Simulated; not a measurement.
Reaction (formal loss of a carbene): `OC[BH][AlH2]` → `[CH2]` (triplet) + `O[BH][AlH2]`

Program: an electronic-structure code. Geometries: PBE0-D4/def2-TZVP. ΔE: electronic, gas phase. CBS: MP2 limit from def2 TZ/QZ plus the TZ coupled-cluster correction, frozen cores. This one scheme is used for every species. DFT in def2-TZVPP. Triplets are unrestricted, without spin–orbit coupling. One conformer a species, not always the lowest.

| species | r2SCAN-D4 energy (Eh) |
| --- | --- |
| `OC[BH][AlH2]` | -384.10070 |
| `[CH2]` (triplet) | -39.14635 |
| `O[BH][AlH2]` | -344.86748 |

(1) Work out ΔE.

(2) What do rigid-rotor, harmonic-oscillator terms from PBE0-D4/def2-TZVP frequencies (298.15 K, 1 bar) make of the CCSD(T)/CBS value? (Best estimate.)

Largest T1 diagnostic among the species: 0.014.

## Answers

(1) ΔE = (-39.14635) + (-344.86748) − (-384.10070) = 0.08687 Eh = +54.5 kcal/mol. CCSD(T)/CBS gives +58.7 kcal/mol.

(2) Computed: ΔZPE = -5.3 kcal/mol, ΔH = +54.7 kcal/mol, ΔS = 153 J/(mol·K), ΔG = +43.8 kcal/mol. Open shells count their whole term as degenerate.

From PBE to PBE0 (25 % exact exchange), in def2-TZVPP and without D4, ΔE moves by −2.3 kcal/mol. At CCSD(T), def2-SVP lies −8.3 kcal/mol from the extrapolated value and def2-TZVPP −3.1 kcal/mol. In def2-TZVPP, CCSD(T) changes the Hartree–Fock value by +31.1 kcal/mol (the triples alone add +2.3 kcal/mol) and MP2 changes it by +32.6 kcal/mol.

Wall-clock times of runs on species here (3 to 10 atoms): CCSD(T)/def2-SVP single point (3 runs), 0.46 to 3.4 s each; r2SCAN-D4/def2-TZVPP single point (3 runs), 0.91 to 6.5 s each; CCSD(T)/def2-TZVPP single point (3 runs), 1 to 90 s each; PBE0-D4/def2-TZVP vibrational analysis (3 runs), 1.9 s to 2.5 min each. They ran on 2 threads of various AMD EPYC and Arm Neoverse processors. The hosts were shared, so the times are rough. The program was a development build.
